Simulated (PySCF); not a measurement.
Species: C₃H₇PSi.
Structure used (GFN2-xTB), in Å, numbered top down from 1:
```xyz
12
C3H7PSi angstrom
C      2.618    0.309   -0.339
C      1.282   -0.002    0.115
C      0.173   -0.269    0.508
Si    -1.573   -0.613    0.996
P     -3.016    0.230   -0.508
H      2.570    0.907   -1.249
H      3.153    0.871    0.427
H      3.164   -0.610   -0.548
H     -1.786   -2.063    1.043
H     -1.852    0.033    2.282
H     -2.339   -0.254   -1.611
H     -2.394    1.460   -0.598
```

The closed-shell SCF was solved with PySCF and density fitting under several settings on one GFN2-xTB geometry (grid level 2 and gas phase unless stated).

| settings | basis functions | SCF cycles | E (Eh) | HOMO (eV) | LUMO (eV) | dipole (D) |
| --- | --- | --- | --- | --- | --- | --- |
| PBE0/pcSseg-1 | 134 | 13 | -748.8831 | -7.16 | -0.03 | 2.45 |
| PBE0/def2-SVPD | 164 | 13 | -748.6482 | -7.12 | -0.07 | 2.18 |
| PW91/def2-SVPD, IEF-PCM chloroform | 164 | 13 | -748.9632 | -6.10 | -0.96 | 2.62 |

Question: Estimate the rows for these settings: (1) HF/ANO-RCC-VDZP, IEF-PCM chloroform, grid level 3, energy threshold 1e-07 Eh; (2) PW91/pcseg-1.

Answer: 
| settings | basis functions | SCF cycles | E (Eh) | HOMO (eV) | LUMO (eV) | dipole (D) |
| --- | --- | --- | --- | --- | --- | --- |
| HF/ANO-RCC-VDZP, IEF-PCM chloroform, grid level 3, energy threshold 1e-07 Eh | 113 | 8 | -747.0362 | -9.56 | 2.20 | 2.73 |
| PW91/pcseg-1 | 113 | 14 | -749.1944 | -6.07 | -0.97 | 2.37 |

Question: Over all rows, what range does the HOMO–LUMO gap span?

Answer: From 5.10 eV (PW91/pcseg-1) to 11.76 eV (HF/ANO-RCC-VDZP, IEF-PCM chloroform, grid level 3, energy threshold 1e-07 Eh). The functional of the narrowest has no exact exchange, that of the widest 100 % exact exchange.

Question: And the dipole moment?

Answer: From 2.18 D (PBE0/def2-SVPD) to 2.73 D (HF/ANO-RCC-VDZP, IEF-PCM chloroform, grid level 3, energy threshold 1e-07 Eh); the largest is 1.25 times the smallest, and the median is 2.45 D.

Question: Compare two rows with the functional PBE0: PBE0/pcSseg-1 and PBE0/def2-SVPD. Which energy is lower, and by how much?

Answer: PBE0/pcSseg-1 (134 functions) lies 0.2349 Eh or 147 kcal/mol below PBE0/def2-SVPD (164 functions). The smaller set gives the lower energy; the two sets aren't nested, so the variational bound doesn't order them by size.

Cycle counts include a coarse-grid stage where the run had one. ANO-RCC sets were contracted for a scalar-relativistic Hamiltonian, but ran non-relativistically here. Geometry: GFN2-xTB, one conformer. GFN2-xTB frequencies show an imaginary mode (26i cm⁻¹), so this geometry is no minimum at that level.

Run times: 5 timed runs behind this (inputs of 12 atoms) took 6.9 to 16 s of wall time each (median 7.8 s), on one thread of Intel Xeon 6975P-C (where recorded). Among them: TDDFT PW91/def2-SVPD, 6.9 s; HF/ANO-RCC-VDZP NMR shielding, 7.8 s; TDDFT PBE0/def2-SVPD, 12 s; PBE0/pcSseg-1 NMR shielding, 16 s. This isn't a like-for-like benchmark. Some hosts were shared with other jobs, which can slow a run.
